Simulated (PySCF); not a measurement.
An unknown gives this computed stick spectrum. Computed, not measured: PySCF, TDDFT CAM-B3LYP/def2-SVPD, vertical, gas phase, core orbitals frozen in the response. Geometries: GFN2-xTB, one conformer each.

| state | ν̃ (cm⁻¹) | f | main configurations (H = HOMO, L = LUMO) |
| --- | --- | --- | --- |
| S1 | 54590 | 0.269 | H→L (73%), H→L+1 (21%) |
| S2 | 56260 | 0.0090 | H→L+2 (87%) |
| S3 | 59100 | 0.0079 | H→L+4 (32%), H→L+3 (29%), H→L+1 (16%) |
| S4 | 60300 | 0.026 | H→L+3 (44%), H→L+1 (15%), H→L+5 (11%) |
| S5 | 62620 | 0.041 | H→L+4 (28%), H→L+1 (26%), H→L+5 (12%) |
| S6 | 65640 | 0.030 | H-1→L+1 (65%) |
| S7 | 66180 | 0.091 | H→L+7 (33%), H-1→L (19%), H→L+6 (16%) |
| S8 | 67400 | 0.0099 | H→L+7 (25%), H→L+6 (18%), H-1→L (16%) |

Orbital energies (eV): HOMO-3 -11.54, HOMO-2 -10.72, HOMO-1 -10.25, HOMO -8.55, LUMO 1.06, LUMO+1 1.20, LUMO+2 1.50.

Problem. Which structure fits?
A. `CN(C)[SiH2]C(N)=O`
B. `CO[Si@@H](F)C/C=C/F`
C. `O=C(O)c1ccco1`

Solution. B. Its S1, at 6.77 eV, is the highest among the candidates; the nearest of the others has S1 at 5.33 eV. S1 is HOMO→LUMO (73%), HOMO→LUMO+1 (21%). Löwdin shares by element: HOMO carbon 70% or more, fluorine 14% or more (atoms not listed hold the other 16%); LUMO carbon 41% or more, silicon 15% (atoms not listed hold the other 44%). At the same level the other candidates give, for their lowest levels:
- `CN(C)[SiH2]C(N)=O`: 4.67 eV (f 0.002); 5.69 eV (f 0.009); 6.28 eV (f 0.023); 6.62 eV (f 0.006); 6.71 eV (f 0.050); T1 4.06 eV; HOMO -8.06, LUMO 0.70 eV
- `O=C(O)c1ccco1`: 5.33 eV (f 0.002); 5.33 eV (f 0.369); 6.47 eV (f 0.019); 6.89 eV (f 0.003); 7.38 eV (f 0.028); T1 3.41 eV; HOMO -8.50, LUMO -0.40 eV

Conformer computed: `[CH3:1][O:2][Si@@H:3]([F:4])[CH2:5]/[CH:6]=[CH:7]/[F:8]`: C1–O2–Si3–F4 57°, O2–Si3–C5–C6 -175°, Si3–C5–C6–C7 -111°.
Triplets come from the Tamm–Dancoff approximation.

Timing: 3 timed runs behind this (TDDFT CAM-B3LYP/def2-SVPD; inputs of 12 to 17 atoms) took 41 to 77 s of wall time each, on one thread of Arm Neoverse V1 or Arm Neoverse V2 (where recorded). Some hosts were shared with other jobs, which can slow a run.
